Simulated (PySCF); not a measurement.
Geometries of 2 isomers of C3H10AlN, from PBE0-D3(BJ)/def2-SVP geometry optimisation, gas phase in PySCF. One conformer each, no zero-point energy, no frequencies.

Task: Which is lower in electronic energy at this level?
A.
```xyz
15
angstrom
C     -2.465   -0.542    0.173
C     -1.701    0.726   -0.040
C     -0.363    0.827   -0.102
Al     0.903   -0.683    0.080
N      2.697    0.326   -0.168
H     -3.142   -0.750   -0.673
H     -1.799   -1.414    0.289
H     -3.099   -0.483    1.074
H     -2.331    1.624   -0.151
H      0.001    1.856   -0.267
H      1.038   -1.723   -1.142
H      1.174   -1.286    1.549
H      2.828    1.047    0.543
H      3.480   -0.323   -0.091
H      2.763    0.778   -1.081
```
B.
```xyz
15
angstrom
C     -1.635    1.089   -0.358
C     -1.068   -0.052   -0.802
C     -0.696   -1.231   -0.006
Al     1.265   -1.084    0.471
N      1.239    0.878    1.063
H     -1.828    1.928   -1.030
H     -2.001    1.181    0.672
H     -0.772   -0.080   -1.861
H     -1.277   -1.307    0.929
H     -0.822   -2.167   -0.574
H      2.271   -1.024   -0.779
H      1.725   -1.846    1.807
H      2.068    1.404    0.786
H      0.422    1.292    0.582
H      1.114    1.002    2.068
```

Result: B. That is `C=C[CH2][AlH2-][NH3+]`, 5.4 kcal/mol below the other.

```json
{"SMILES": "C=C[CH2][AlH2-][NH3+]", "atoms numbered as above": "[CH2:1]=[CH:2][CH2:3][AlH2-:4][NH3+:5]", "E (Eh)": "-416.99962", "relative (kcal/mol)": "0.0", "relative (kJ/mol)": "0.0", "dipole (D)": "4.17"}
{"SMILES": "C/C=[CH]\\[AlH2-][NH3+]", "atoms numbered as above": "[CH3:1]/[CH:2]=[CH:3]\\[AlH2-:4][NH3+:5]", "E (Eh)": "-416.99106", "relative (kcal/mol)": "5.4", "relative (kJ/mol)": "22.5", "dipole (D)": "5.20"}
```

Of two timed runs behind this (PBE0-D3(BJ)/def2-SVP geometry optimisation; inputs of 15 atoms), the shorter took 38 s of wall time and the longer 76 s, on one thread of Arm Neoverse V1 or Arm Neoverse V2. The hosts were shared, so the times are rough.
